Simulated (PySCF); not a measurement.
Identify the unknown among the candidates.

All candidates are C7H13O (charge +1).

* 13C NMR: chemical shifts (computed TMS as zero) by class: 244.7 (1 C), 209.0 (1 C), 164.7 (1 C), 88.9 (1 C), 73.0 (1 C), 23.4 (1 C), 15.2 (1 C) ppm [GIAO PBE0/pcSseg-1]
* NMR, other nuclei: isotropic shieldings of nuclei other than C and H, by class: 246 (1 O) ppm [GIAO PBE0/pcSseg-1]
* 1H NMR: chemical shifts (computed TMS as zero) by class: 9.78 (1 H), 9.06 (1 H), 8.43 (1 H), 6.40 (2 H), 4.33 (2 H), 3.07 (3 H), 1.57 (3 H) ppm [GIAO PBE0/pcSseg-1]
* Rotational structure: rotational constants A, B, C: 4.990, 0.952, 0.865 GHz [GFN2-xTB]

Gas-phase values; electronic properties from PySCF, density fitting. Levels stand in brackets. Isolated species at its GFN2-xTB geometry (one conformer only). NMR values are class means; diastereotopic atoms form classes of their own.

Question: Which candidate is it?
A. `C=C(C)[CH+]COCC`
B. `C=C(OC)[C+](C)CC`
C. `COC[C+]1CCCC1`

Answer: A. It is `C=C(C)[CH+]COCC`. Numbering: `[CH2:1]=[C:2]([CH3:3])[CH+:4][CH2:5][O:6][CH2:7][CH3:8]`. 7 carbons fall into 7 classes; from least to most shielded: carbon bonded to 2 C and H [C4] (244.7 ppm), carbon bonded to C and 2 H [C1] (209.0 ppm), carbon bonded to 3 C [C2] (164.7 ppm), sp3 carbon bound to oxygen [C5] (88.9 ppm), sp3 carbon bound to oxygen [C7] (73.0 ppm), allylic carbon [C3] (23.4 ppm), methyl carbon [C8] (15.2 ppm). Hydrogen classes from least to most shielded: 1 H on a carbon bonded to 2 C and H, C4 (9.78 ppm), 1 H on a carbon bonded to C and 2 H, C1 (9.06 ppm), 1 H on a carbon bonded to C and 2 H, C1 (8.43 ppm), 2 H on an sp3 carbon bound to oxygen, C5 (6.40 ppm, a mean of values up to 0.7 ppm apart in this geometry), 2 H on an sp3 carbon bound to oxygen, C7 (4.33 ppm, a mean of values up to 0.9 ppm apart in this geometry), 3 H on an allylic carbon, C3 (3.07 ppm, a mean of values up to 1.0 ppm apart in this geometry), 3 H on a methyl carbon, C8 (1.57 ppm). The other shieldings belong to: 246 ppm, ether oxygen [O6]. The optimised geometry has point group C1 and is an asymmetric top.

The others, at the same levels:
- `C=C(OC)[C+](C)CC` fails: its computed 13C shifts are 278.3 (1 C), 170.9 (1 C), 145.6 (1 C), 59.3 (1 C), 53.0 (1 C), 35.6 (1 C), 12.5 (1 C) ppm, 1H shifts are 7.77 (1 H), 7.05 (1 H), 4.31 (3 H), 4.17 (2 H), 3.65 (3 H), 1.77 (3 H) ppm and rotational constant A is 3.427 GHz (against 4.990 GHz).
- `COC[C+]1CCCC1` fails: it has 5 carbon classes against 7; its computed 13C shifts are 350.1 (1 C), 91.5 (1 C), 63.4 (2 C), 62.6 (1 C), 30.0 (2 C) ppm, 1H shifts are 5.82 (2 H), 4.36 (4 H), 4.07 (3 H), 2.74 (4 H) ppm and rotational constant A is 5.610 GHz (against 4.990 GHz).

Each candidate is one conformer, not necessarily the lowest. The conformers computed, where there is a choice (atom-mapped SMILES and torsion angles):
- `[CH2:1]=[C:2]([CH3:3])[CH+:4][CH2:5][O:6][CH2:7][CH3:8]`: C1–C2–C4–C5 178°, C2–C4–C5–O6 -7°, C4–C5–O6–C7 180°, C5–O6–C7–C8 -77°
- `[CH2:1]=[C:2]([O:3][CH3:4])[C+:5]([CH3:6])[CH2:7][CH3:8]`: C1–C2–O3–C4 -1°, C1–C2–C5–C6 5°, C2–C5–C7–C8 179°

The conformers of `COC[C+]1CCCC1` aren't listed.

Timing: 3 timed runs behind this (PBE0/pcSseg-1 NMR shielding; inputs of 21 atoms) needed 35 to 62 s of wall time each, on one thread of Arm Neoverse V1 (where recorded). Some hosts were shared, so the times are rough.
